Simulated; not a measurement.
Final energies of [GeH]+ in kcal/mol relative to the state "singlet", each level at its own relaxed geometry (unnamed code in def2-TZVP; correlated levels with the program's default frozen cores; open shells unrestricted; singlets unrestricted at r2SCANh, unrestricted at CAM-B3LYP, restricted at MP2, restricted at CCSD(T)). An optimiser finds the nearest stationary point, so a lower structure may exist.

The multiplicity alone is fixed; the levels may sit in different spatial states of the open shells.

CCSD(T) started from a stationary point reached with r2SCANh/def2-TZVP; MP2 started from a stationary point reached with r2SCANh/def2-TZVP, and so inherits that basin.

The structure taken as zero, at frozen-core CCSD(T)/def2-TZVP:

```xyz
2

Ge     0.0734    -0.0511    -0.7846
H     -0.0734     0.0511     0.7846
```
Charge +1, spin multiplicity 1.

```tsv
state	ends at CCSD(T) as	r2SCANh	CAM-B3LYP	MP2	CCSD(T)
triplet	bonds of the start (C∞v)	47.2	53.7	50.8	[?]
singlet	bonds of the start (C∞v)	0.0	0.0	0.0	0.0
```

Estimate the withheld CCSD(T) energies.


- triplet, CCSD(T): 53.0
